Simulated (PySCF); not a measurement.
Choosing a molecule for a target property.

All species are isolated and taken at one optimised geometry, non-relativistic unless stated; the electronic structure was computed with PySCF and density fitting.

The conformers computed, where there is a choice (atom-mapped SMILES and torsion angles):
- `[CH:1]#[C:2][c:3]1[cH:4][c:5]([F:6])[n:7][n:8]1[CH2:9][CH3:10]`: N7–N8–C9–C10 89°
- `[CH:1]#[C:2]/[CH:3]=[CH:4]\[C:5](=[S:6])/[CH:7]=[CH:8]\[CH3:9]`: C3–C4–C5–S6 180°, C4–C5–C7–C8 180°
- `[CH3:1]/[C:2]([F:3])=[CH:4]/[CH2:5][C:6]#[N:7]`: C2–C4–C5–C6 121°
- `[CH3:1][S:2]/[C:3]([SiH3:4])=[CH:5]\[SiH2:6][PH2:7]`: C1–S2–C3–Si4 -29°, C3–C5–Si6–P7 179°, H–P7–Si6–C5 77°, H–P7–Si6–C5 170°
- `[CH:1]#[C:2][C:3](=[O:4])/[CH:5]=[CH:6]/[SiH:7]([CH3:8])[CH3:9]`: C2–C3–C5–C6 180°, C5–C6–Si7–C8 121°

The conformers of `CC[C@H]1C=CCS1(=O)=O` and `F[C@@H]1CC[SiH2][SiH2][Si@@H]1P` aren't listed.

**Question.** Wanted: HOMO–LUMO gap between 6 eV and 7 eV (PBE0/pcSseg-1) and HOMO energy above -7.2 eV (PBE0/pcSseg-1), at GFN2-xTB geometries. Which candidate meets both?
A. `C#C/C=C\C(=S)/C=C\C`
B. `C/C(F)=C/CC#N`
C. `F[C@@H]1CC[SiH2][SiH2][Si@@H]1P`
D. `CC[C@H]1C=CCS1(=O)=O`
E. `CS/C([SiH3])=C\[SiH2]P`
F. `C#Cc1cc(F)nn1CC`
G. `C#CC(=O)/C=C/[SiH](C)C`

**Answer.** F. Computed values:
| species | HOMO–LUMO gap | HOMO energy |
| --- | --- | --- |
| C#C/C=C\C(=S)/C=C\C | 3.19 eV | -6.21 eV |
| C#CC(=O)/C=C/[SiH](C)C | 5.38 eV | -7.86 eV |
| CS/C([SiH3])=C\[SiH2]P | 5.51 eV | -6.51 eV |
| C#Cc1cc(F)nn1CC | 6.12 eV | -7.06 eV |
| F[C@@H]1CC[SiH2][SiH2][Si@@H]1P | 6.49 eV | -7.27 eV |
| CC[C@H]1C=CCS1(=O)=O | 7.50 eV | -8.05 eV |
| C/C(F)=C/CC#N | 7.71 eV | -7.74 eV |

**Question.** Wanted: dipole moment above 4 D (PBE0/pcSseg-1) and smallest rotational constant above 0.7 GHz (GFN2-xTB), at GFN2-xTB geometries. Which candidate meets both?
A. `C/C(F)=C/CC#N`
B. `CS/C([SiH3])=C\[SiH2]P`
C. `C#CC1=CC(F)=NN1CC`
D. `C#C/C=C\C(=S)/C=C\C`

**Answer.** A. Computed values:
```csv
species,dipole moment,smallest rotational constant
CS/C([SiH3])=C\[SiH2]P,2.66 D,0.442 GHz
C#C/C=C\C(=S)/C=C\C,2.88 D,0.648 GHz
C#CC1=CC(F)=NN1CC,3.61 D,0.748 GHz
C/C(F)=C/CC#N,4.27 D,1.197 GHz
```

Cost: 7 timed runs behind this (PBE0/pcSseg-1 NMR shielding; inputs of 13 to 20 atoms) needed 15 s to 2.4 min of wall time each (median 86 s), on one thread of various Arm Neoverse and Intel Xeon processors (where recorded). Some hosts were shared, so the times are rough.
